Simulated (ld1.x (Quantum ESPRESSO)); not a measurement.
## Building the TM potential for Md (Z = 101) (LDA (PZ), scalar-relativistic).

- Element: Md
- Generator: ld1.x (Quantum ESPRESSO) 7.5
- Type: norm-conserving Troullier–Martins (Kleinman–Bylander form)
- Functional: LDA (PZ)
- Relativity: scalar-relativistic
- Frozen core: [Xe] 4f14 5d10
- Valence charge: 23
- Reference configuration: 5f13 6s2 6p6 6d0 7s1 7p0 (charge +1)
- Partial waves: 6s (bound): rc 2.20 bohr; 6p (bound): rc 2.65 bohr; 6d (bound, empty): rc 2.45 bohr; 5f (bound): rc 1.40 bohr
- Local potential: all-electron potential smoothed inside 2.60 bohr (lloc = -1)
- Core correction: Bessel-smoothed model core inside 1.30 bohr

Occupied shells without a wave of their own: 7s. They enter only through the test configuration that unscreens the potential, and ld1.x also counts them in the model core charge.

- Cutoffs needed: 160 Ry and 260 Ry (the cutoffs (Ry, on a coarse ladder) from which the occupation-weighted sum of valence levels, in a spherical-Bessel basis at the reference potential, stays within 10 and 1 mRy of its value at 400 Ry)
- Ghost test: no extra level below or beside the all-electron valence levels (s, p, d, f tested) (spherical-Bessel basis up to 400 Ry, 20 bohr box)
- Largest excitation error: -2860 meV (all-electron minus pseudo) for 5f12 6s2 6p6 6d0 7s0 7p0, out of 7 test configurations

The potential misses its own reference levels by up to 1.2 eV, so it is not fit for use. ld1.x takes every shell without a wave as core, so the model core holds the 7s electrons as well and exchange and correlation see them twice. This cancels in the reference configuration, but the file is broken for other ones, and its errors say nothing about a proper core correction.

Run time: the calculation behind this took 3.5 s (wall time) on one thread (processor not recorded).
